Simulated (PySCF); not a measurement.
CH6ClFGe2

The system: CH6ClFGe2, a small molecule; neutral, singlet. The structure, one conformer, was relaxed in the gas phase by PBE0-D3(BJ)/def2-SVP. No frequency run checks that it is a minimum.

SMILES: F[C](Cl)([GeH3])[GeH3]

```xyz
11

C    -0.230   -0.680   -0.126
Ge   -1.318    0.618    0.911
Ge    1.563   -0.069   -0.722
F    -0.072   -1.813    0.632
Cl   -1.171   -1.111   -1.605
H    -0.567    0.935    2.217
H    -1.484    1.890    0.068
H    -2.674   -0.034    1.209
H     1.384    1.204   -1.560
H     2.194   -1.197   -1.547
H     2.406    0.228    0.531
```
Atom numbers follow the order of the file, from 1.

Shieldings: GIAO PBE0/pcSseg-1. Shifts are against computed references at the same level: C TMS (σ 184.4 ppm), H TMS (σ 31.27 ppm). Core levels by delta-SCF with SCAN, pcX-2 on the ionised atom and pcseg-1 elsewhere, spin-free X2C (2p3/2 is the spin-free 2p value less a third of a first-order spin-orbit splitting); from the vacuum level, for chosen atoms.

Give the NMR and core-level values of the distinct atoms.


```tsv
atoms	bonded to	σ (ppm)	δ (ppm)	core level (eV)
C1	1 Cl + 1 F + 2 Ge	69.1	115.3	1s 293.56
Ge2 Ge3	1 C + 3 H	1526.6	-	-
F4	1 C	345.9	-	1s 692.71
Cl5	1 C	665.8	-	2p3/2 205.98
H6 H7 H8	1 Ge	26.95	4.31	-
H9 H10 H11	1 Ge	26.95	4.31	-
```

Values are those of this one static structure, with the three H of a rotating XH3 group averaged; atoms that internal rotation interchanges would show their mean in an NMR spectrum.

By CAM-B3LYP/def2-SVPD (TDDFT singlets, Tamm-Dancoff triplets, ionisation by delta-SCF), where does absorption start, and what does vertical ionisation take?

The lowest singlet lies at 6.20 eV (f 0.019), the strongest of the first 6 at 7.46 eV (f 0.115), the lowest triplet at 5.57 eV; vertical ionisation takes 9.86 eV.

Shieldings and excitations lack spin-orbit coupling, which matters at and next to atoms heavier than Zn.

Run times: 3 timed runs behind this (inputs of 11 atoms) took 25 to 75 s of wall time each, on one thread of Arm Neoverse V1. Among them: PBE0/pcSseg-1 NMR shielding, 25 s; TDDFT CAM-B3LYP/def2-SVPD, 75 s. This isn't a like-for-like benchmark. The hosts were shared with other jobs.
